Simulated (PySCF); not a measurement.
PySCF input:

```python
from pyscf import gto, scf, dft

mol = gto.M(
    atom='''
    As   -0.00000000   -0.00000000   -1.10258261
    As    0.00000000    0.00000000    1.10258261
    ''',
    basis='def2-tzvpd',
    charge=-1,
    spin=1,
    symmetry='D2h',
    verbose=4,
)

mf = dft.UKS(mol, xc='m06l').density_fit(auxbasis='def2-universal-jkfit')
mf.grids.level = 4
mf.conv_tol = 1e-9
mf.max_cycle = 100
mf.max_memory = 1500
mf.kernel()
if not mf.converged:
    mf = mf.newton()
    mf.kernel(mf.make_rdm1())
mf.analyze()
```

**Question.** Predict the final energy.

**Answer.** -4471.65999 Eh (M06-L/def2-TZVPD).
